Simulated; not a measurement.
Reactions of C$_{2}$H$_{5}$FZn, SMILES `C[CH](F)[ZnH]`.

Computed with an electronic-structure code on PBE0-D4/def2-TZVP structures; ΔE is electronic, products minus reactants. CBS: MP2 limit from def2 TZ/QZ plus the TZ coupled-cluster correction, frozen cores. This one scheme is used for every species. DFT in def2-TZVPP. For Ge, Se outer-core shells are correlated without core-valence functions, which leaves a few kJ/mol of doubt a bond. Scalar relativity is left out up to krypton. One conformer a species, not always the lowest.

```tsv
reaction	PBE0-D4 (eV)	CCSD/CBS(def2) (eV)	ωB97M-V (eV)	HF/CBS(def2) (eV)	CCSD(T)/CBS(def2) (eV)
`C[CH](F)[ZnH]` + `F[SiH2][SiH3]` → `[F][ZnH]` + `CC(F)[SiH2][SiH3]`	0.08	0.09	0.12	0.13	0.09
`C[CH](F)[ZnH]` + H₂ → `C[CH2][ZnH]` + H–F	-1.11	-1.20	-1.05	-1.13	-1.17
`C[CH](F)[ZnH]` + `O[Si](O)(F)F` → `CO[Si](O)(F)F` + `F[CH2][ZnH]`	0.65	0.65	0.64	0.49	0.67
`C[CH](F)[ZnH]` + `[GeH3][SeH]` → `C[Se][GeH3]` + `F[CH2][ZnH]`	0.16	0.15	0.17	0.17	0.14
`C[CH](F)[ZnH]` → `[CH]F` + `[CH3][ZnH]`	3.80	3.52	3.53	3.07	3.55
`C[CH](F)[ZnH]` + `C[SiH2]F` → `C[SiH](F)[ZnH]` + `CCF`	-0.58	-0.50	-0.49	-0.58	-0.48
`C[CH](F)[ZnH]` + CH₃OH → `C[O][ZnH]` + `CCF`	-0.83	-0.92	-0.85	-1.10	-0.90
`C[CH](F)[ZnH]` + `OCF` → `FC[O][ZnH]` + `CCF`	-1.07	-1.18	-1.12	-1.39	-1.16
```

Largest T1 diagnostic: 0.018, for `[CH]F`.

Wall-clock times of runs on species here (2 to 14 atoms): PBE0-D4/def2-TZVPP single point (21 runs), 0.05 to 3.8 s each; PBE0-D4/def2-TZVP vibrational analysis (17 runs), 0.15 s to 2.1 min each. They ran on 2 to 4 threads of various AMD EPYC, Arm Neoverse and Intel Xeon processors (where recorded). Some hosts were shared, and the program was a development build.
